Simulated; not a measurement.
All-electron atom: neutral uranium in [Rn] 5f3 6d1 7s2.

All-electron calculation, scalar-relativistic Kohn-Sham, XLYP, spin-polarised, spherical densities, point nucleus; open shells are filled with parallel spins first (spin-orbit coupling, left out, can overturn this in heavy ions). Program: a radial shooting solver on a logarithmic mesh with Libxc functionals.

Energy parts (hartree):
| part | energy |
|---|---|
| total | -27981.7152 |
| kinetic | 32956.3491 |
| electron-nucleus | -70875.6296 |
| Hartree | 10412.0251 |
| exchange-correlation | -474.4598 |

Orbitals (lengths in bohr, moments of r in powers of bohr; <r^-3> diverges for s and p1/2):
orbital	occ.	eigenvalue (hartree)	<1/r>	<r^4>	<r^-3>	<r^2>
1s up	1	-4267.581	123.1	1.950e-07	-	0.0002612
1s down	1	-4267.581	123.1	1.950e-07	-	0.0002612
2s up	1	-797.9149	28.98	0.00002673	-	0.003904
2s down	1	-797.9143	28.98	0.00002673	-	0.003904
2p up	3	-662.4045	24.15	0.00002440	47550	0.003496
2p down	3	-662.4040	24.15	0.00002440	47550	0.003496
3s up	1	-201.4422	10.68	0.0009436	-	0.02501
3s down	1	-201.4328	10.68	0.0009435	-	0.02501
3p up	3	-163.8490	9.320	0.001128	11530	0.02685
3p down	3	-163.8392	9.320	0.001128	11540	0.02685
3d up	5	-131.3566	8.647	0.0008711	1281	0.02236
3d down	5	-131.3489	8.648	0.0008710	1281	0.02236
4s up	1	-51.31518	4.657	0.01909	-	0.1155
4s down	1	-51.30859	4.657	0.01910	-	0.1156
4p up	3	-39.04276	4.093	0.02659	3032	0.1351
4p down	3	-39.03727	4.092	0.02659	3031	0.1351
4d up	5	-26.73201	3.697	0.03348	306.7	0.1475
4d down	5	-26.72601	3.697	0.03345	306.6	0.1475
4f up	7	-13.68382	3.353	0.03878	68.44	0.1473
4f down	7	-13.67443	3.353	0.03870	68.44	0.1472
5s up	1	-11.40260	2.097	0.3466	-	0.4972
5s down	1	-11.37006	2.100	0.3448	-	0.4960
5p up	3	-7.61709	1.806	0.5745	714.5	0.6342
5p down	3	-7.57372	1.810	0.5707	718.2	0.6321
5d up	5	-3.64495	1.495	1.193	58.64	0.8879
5d down	5	-3.59000	1.500	1.185	59.07	0.8844
5f up	3	-0.13604	0.9108	20.08	5.419	2.802
5f down	0	-0.07636	0.8967	28.40	5.300	3.075
6s up	1	-1.77504	0.8971	8.339	-	2.410
6s down	1	-1.71178	0.8942	8.467	-	2.425
6p up	3	-0.86598	0.7113	20.78	115.3	3.717
6p down	3	-0.81171	0.7052	21.68	112.7	3.782
6d up	1	-0.09031	0.4043	315.4	3.757	12.50
6d down	0	-0.06285	0.3766	496.2	3.163	15.11
7s up	1	-0.15728	0.3121	528.3	-	18.34
7s down	1	-0.14009	0.3003	623.6	-	19.79

The highest occupied level is 6d up at -2.457 eV. Spin moment in Bohr magnetons: 4. The density falls to 0.001 e/bohr^3 at r = 5.36 bohr. Summed over all electrons, <r^2> = 105.1 bohr^2, which gives a Langevin (diamagnetic) susceptibility term of -83.2 x 10^-6 cm^3/mol. For comparison, the ionisation energy in NIST's Atomic Spectra Database is 6.194 eV (measured). In exact Kohn-Sham theory the highest level is minus the ionisation energy, but local and semilocal functionals leave it too shallow, through self-interaction and a potential that decays too fast; potentials with the right tail come closer.

Run time: the calculation behind this took 0.37 s of wall time on one thread (processor not recorded).
